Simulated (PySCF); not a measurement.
2,3,3,3-tetrafluoropropene (C3H2F4), SMILES C=C(F)C(F)(F)F. Atoms are numbered in the order given.

```xyz
9

C      1.0793     1.7147     0.0000
C      0.0157     0.9214     0.0000
F     -1.2374     1.3809     0.0000
C      0.0438    -0.5885     0.0000
F     -0.5803    -1.0768     1.0809
F     -0.5803    -1.0768    -1.0809
F      1.3016    -1.0461     0.0000
H      2.0798     1.2851     0.0000
H      0.9564     2.7990     0.0000
```
Charge 0, spin multiplicity 1.

Geometry: B3LYP-D3(BJ)/def2-SVP.

Calculation: B3LYP/def2-TZVP in PySCF.

ESP charges are fitted to the potential on shells at 1.4 to 2.0 van der Waals radii. Atomic charges (e):

```tsv
atom	IAO	meta-Löwdin	Löwdin	ESP fit
C1	-0.34	-0.28	-0.15	-0.52
C2	0.25	0.25	-0.31	0.21
F3	-0.26	-0.25	0.21	-0.14
C4	0.82	0.78	-0.66	0.47
F5	-0.28	-0.27	0.21	-0.16
F6	-0.28	-0.27	0.21	-0.16
F7	-0.28	-0.27	0.21	-0.17
H8	0.18	0.15	0.14	0.22
H9	0.18	0.15	0.14	0.24
```

Problem. Give the Mayer and Wiberg (Löwdin basis) orders of the bonds. (The exact figures need the calculation; the answer reports its results.)

Solution. 
```csv
bond,Mayer,Wiberg
C1–C2,1.85,2.10
C2–F3,1.05,1.73
C2–C4,1.00,1.08
C4–F5,1.13,1.76
C4–F6,1.13,1.76
C4–F7,1.12,1.75
C1–H8,0.94,0.87
C1–H9,0.95,0.88
```
